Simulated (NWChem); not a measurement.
System: C$_{4}$H$_{4}$O$_{2}$; SMILES C1OC(=C=C)O1

The following NWChem deck was run.

```
start job
memory heap 200 mb stack 900 mb global 1100 mb
geometry units angstroms noautosym nocenter noautoz
  C      0.000000     0.000000     2.648896
  C      0.000000     0.000000     1.340032
  C      0.000000     0.000000     0.037883
  O      0.000000     1.029162    -0.897161
  C      0.000000     0.000000    -1.895283
  O      0.000000    -1.029162    -0.897161
  H      0.923630     0.000000     3.231422
  H     -0.923630     0.000000     3.231422
  H     -0.909243     0.000000    -2.507007
  H      0.909243     0.000000    -2.507007
end
basis spherical
  * library 6-31g*
end
dft
  xc b3lyp
  iterations 150
end
cosmo
  do_cosmo_smd true
  solvent water
end
task dft energy
```

Output (shortened):

```
             Northwest Computational Chemistry Package (NWChem) 7.3.0
             --------------------------------------------------------

                             Geometry "geometry" -> ""
                             -------------------------

 Output coordinates in angstroms (scale by  1.889725989 to convert to a.u.)

  No.       Tag          Charge          X              Y              Z
 ---- ---------------- ---------- -------------- -------------- --------------
    1 C                    6.0000     0.00000000     0.00000000     2.64889600
    2 C                    6.0000     0.00000000     0.00000000     1.34003200
    3 C                    6.0000     0.00000000     0.00000000     0.03788300
    4 O                    8.0000     0.00000000     1.02916200    -0.89716100
    5 C                    6.0000     0.00000000     0.00000000    -1.89528300
    6 O                    8.0000     0.00000000    -1.02916200    -0.89716100
    7 H                    1.0000     0.92363000     0.00000000     3.23142200
    8 H                    1.0000    -0.92363000     0.00000000     3.23142200
    9 H                    1.0000    -0.90924300     0.00000000    -2.50700700
   10 H                    1.0000     0.90924300     0.00000000    -2.50700700

 Effective nuclear repulsion energy (a.u.)     214.9804965938

                                 NWChem DFT Module
                                 -----------------

 Summary of "ao basis" -> "ao basis" (spherical)
 ------------------------------------------------------------------------------
       Tag                 Description            Shells   Functions and Types
 ---------------- ------------------------------  ------  ---------------------
 C                           6-31g*                  6       14   3s2p1d
 O                           6-31g*                  6       14   3s2p1d
 H                           6-31g*                  2        2   2s

 in cosmo_initialize ...
 calling solv_data for solv:h2o

 solvent parameters
 solvname_short: h2o
 solvname_long:  water
 dielec:       78.4000
 dielecinf:     1.7769
 aqueous SMD model solvent descriptors
 dielec:       78.4000
 sola:          0.8200

          ---------------
          -cosmo- solvent
          ---------------
 Cosmo: York-Karplus, doi: 10.1021/jp992097l
 dielectric constant -eps-     =  78.40
 screen = (eps-1)/(eps    )    =   0.98724
 surface charge correction     = lagrangian

   van der Waals surface
 --------------------------

[...]

                                COSMO-SMD solvation results
                                ---------------------------

             internal energy in gas <Psi(g)|H|Psi(g)> =      -305.148859933791
         internal energy in solvent <Psi(s)|H|Psi(s)> =      -305.146812177152
                               delta internal energy  =         0.002047756639 (    1.28 kcal/mol)
   total free energy in solvent <Psi(s)|H+V/2|Psi(s)> =      -305.159604997677
 polarization energy contribution <Psi(s)|V/2|Psi(s)> =        -0.012792820525 (   -8.03 kcal/mol)
    total free energy in solvent including G(SMD-CDS) =      -305.153148864297
                       G(SMD-CDS) energy contribution =         0.006456133380 (    4.05 kcal/mol)
     1 M fixed-concentration free energy of solvation =        -0.004288930506 (   -2.69 kcal/mol)

                       DFT Final Molecular Orbital Analysis
                       ------------------------------------

 Vector   20  Occ=2.000000D+00  E=-3.384602D-01
              MO Center= -1.9D-08,  4.1D-09, -9.0D-01, r^2= 1.6D+00
   Bfn.  Coefficient  Atom+Function         Bfn.  Coefficient  Atom+Function
  ----- ------------  ---------------      ----- ------------  ---------------
    45      0.472588   4 O  px               73     -0.472588   6 O  px
    49      0.351080   4 O  px               77     -0.351080   6 O  px
    38      0.027658   3 C  d -2             66      0.026069   5 C  d -2

 Vector   21  Occ=2.000000D+00  E=-2.930942D-01
              MO Center= -4.9D-10,  9.9D-12,  1.8D+00, r^2= 1.9D+00
   Bfn.  Coefficient  Atom+Function         Bfn.  Coefficient  Atom+Function
  ----- ------------  ---------------      ----- ------------  ---------------
    18      0.398888   2 C  py                4      0.392194   1 C  py
     8      0.275546   1 C  py               22      0.240700   2 C  py
    46      0.090709   4 O  py               74      0.090709   6 O  py
    47     -0.086417   4 O  pz               75      0.086416   6 O  pz
    50      0.075940   4 O  py               78      0.075940   6 O  py

 Vector   22  Occ=2.000000D+00  E=-2.199673D-01
              MO Center= -1.0D-09, -1.4D-09,  4.5D-01, r^2= 3.2D+00
   Bfn.  Coefficient  Atom+Function         Bfn.  Coefficient  Atom+Function
  ----- ------------  ---------------      ----- ------------  ---------------
    17      0.395036   2 C  px               21      0.312462   2 C  px
    31      0.279127   3 C  px               45     -0.273442   4 O  px
    73     -0.273442   6 O  px               49     -0.213862   4 O  px
    77     -0.213862   6 O  px               35      0.152028   3 C  px
    90     -0.138112   9 H  s                92      0.138112  10 H  s

 Vector   23  Occ=0.000000D+00  E=-3.547287D-02
              MO Center= -2.3D-10,  6.3D-10,  1.3D+00, r^2= 3.6D+00
   Bfn.  Coefficient  Atom+Function         Bfn.  Coefficient  Atom+Function
  ----- ------------  ---------------      ----- ------------  ---------------
     8      0.513237   1 C  py                4      0.405016   1 C  py
    22     -0.368235   2 C  py               48      0.326339   4 O  s
    76     -0.326339   6 O  s                18     -0.323037   2 C  py
    64     -0.270296   5 C  py               36     -0.239908   3 C  py
    32     -0.223400   3 C  py               60     -0.171400   5 C  py

[...]
```

Level: B3LYP/6-31G* (spherical d), SMD on the gas-phase geometry. Geometry: optimised at B3LYP/6-31G* (spherical d). Solvent: water.
